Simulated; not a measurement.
`B[SiH2]O` + `[GeH3][SiH]1CN1` → `B[SiH2][GeH3]` + `O[SiH]1CN1`  (redistribution)

Computed with an electronic-structure code on PBE0-D4/def2-TZVP structures; ΔE is electronic, products minus reactants. CCSD(T)/CBS adds triple-zeta CCSD(T) − MP2 to the extrapolated MP2 energy (def2 sets, frozen cores). DFT in def2-TZVPP. For Ge outer-core shells are correlated without core-valence functions, which leaves a few kJ/mol of doubt a bond. Scalar relativity is left out up to krypton. One conformer a species, not always the lowest.

```tsv
level	ΔE (kcal/mol)
PBE-D4	-8.2
ωB97X-V	-7.9
PBE0	-8.4
CCSD(T)/def2-TZVPP	-7.9
```

Question: What does CCSD(T)/CBS give? (Best estimate.)

Answer: The calculation gave: -7.9 kcal/mol. The listed levels differ from it by -0.3, 0.0, -0.5, 0.0 kcal/mol.

Largest T1 diagnostic among the species: 0.013.

CCSD(T)/CBS has its own doubt, a few kJ/mol and more with outer-core shells, so smaller differences from it don't rank the levels.

Wall-clock times of runs on species here: PBE0-D4/def2-TZVP vibrational analysis (3 runs), 49 s to 2.6 min each. They ran on 2 threads of Arm Neoverse V1 or Arm Neoverse V2. Shared hosts; development build.
